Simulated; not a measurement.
Problem. Ra+, 87 electrons, occupied as [Rn] 5f1 (not the ground configuration). Calculated with a radial shooting solver on a logarithmic mesh with Libxc functionals: Dirac Kohn-Sham, LDA (Slater exchange, Perdew-Wang correlation), spin-unpolarised, spherical densities, point nucleus; open shells are shared between the two j in proportion to 2j + 1.

Spin-orbit splittings of the eigenvalues, e(l+1/2) - e(l-1/2), with zeta = 2 splitting/(2l+1) and mean radii in bohr:

| shell | occ. | splitting (eV) | zeta (eV) | <r> j=l-1/2 | <r> j=l+1/2 |
|---|---|---|---|---|---|
| 2p | 6 | 3073 | 2049 | 0.04922 | 0.05891 |
| 3p | 6 | 699.5 | 466.4 | 0.1481 | 0.1656 |
| 3d | 10 | 145.1 | 58.04 | 0.1432 | 0.1484 |
| 4p | 6 | 178.3 | 118.9 | 0.3431 | 0.3789 |
| 4d | 10 | 33.12 | 13.25 | 0.3781 | 0.3891 |
| 4f | 14 | 8.235 | 2.353 | 0.3851 | 0.3907 |
| 5p | 6 | 39.40 | 26.27 | 0.7675 | 0.8497 |
| 5d | 10 | 5.571 | 2.228 | 0.9802 | 1.012 |
| 5f | 1 | ? | ? | 4.447 | 5.035 |
| 6p | 6 | 5.641 | 3.761 | 1.919 | 2.177 |

Estimate the 5f splitting.

Solution. 0.1190 eV (zeta = 0.03400 eV).

Time and hardware: the calculation behind this took 0.25 s of wall time on one thread (processor not recorded).
